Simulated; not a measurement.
Ra2+, configuration [Rn].

All-electron calculation, scalar-relativistic Kohn-Sham, r2SCAN, spin-unpolarised, spherical densities, finite nucleus; meta-GGA in the generalised Kohn-Sham scheme; Fermi nuclear charge, rms radius 5.7211 fm. Program: a radial shooting solver on a logarithmic mesh with Libxc functionals.

Energy parts (eV):
| part | energy |
|---|---|
| total | -679342.72 |
| kinetic | 784593.81 |
| electron-nucleus | -1706803.15 |
| Hartree | 254743.00 |
| exchange-correlation | -11876.38 |

Orbitals (lengths in bohr, moments of r in powers of bohr; r(max) is where P^2 peaks):
orbital  occ.  eigenvalue (eV)   <1/r>       <r^4>    r(max)
1s          2        -104254.3   113.5   2.477e-07  0.008783
2s          2        -19204.73   26.74  0.00003463   0.05164
2p          6        -16187.91   22.83  0.00003028   0.04363
3s          2        -4787.002   9.898    0.001225    0.1458
3p          6        -3936.153   8.782    0.001420    0.1475
3d         10        -3143.655   8.179    0.001095    0.1205
4s          2        -1191.964   4.292     0.02545    0.3259
4p          6        -912.4761   3.819     0.03471    0.3460
4d         10        -611.9186   3.444     0.04476    0.3501
4f         14        -287.6451   3.085     0.05775    0.3088
5s          2        -258.6419   1.883      0.5107    0.6898
5p          6        -175.3128   1.630      0.8482    0.7651
5d         10         -82.9426   1.323       1.987    0.8799
6s          2         -48.0286  0.7760       14.46     1.525
6p          6         -29.1070  0.6219       33.19     1.828

The highest occupied level is 6p at -29.107 eV. The density falls to 0.001 e/bohr^3 at r = 3.90 bohr. The electron density at the nucleus is 4.846e+06 e/bohr^3 (large components only). For comparison, the ionisation energy in NIST's Atomic Spectra Database is 31 eV (theoretical). In exact Kohn-Sham theory the highest level is minus the ionisation energy, but local and semilocal functionals leave it too shallow, through self-interaction and a potential that decays too fast; potentials with the right tail come closer. Summed over all electrons, <r^2> = 57.76 bohr^2, which gives a Langevin (diamagnetic) susceptibility term of -45.7 x 10^-6 cm^3/mol.

Beside tabulated values, note that scalar-relativistic runs lack spin-orbit coupling.

Cost: the run behind this took 0.21 s of wall time on one thread (processor not recorded).
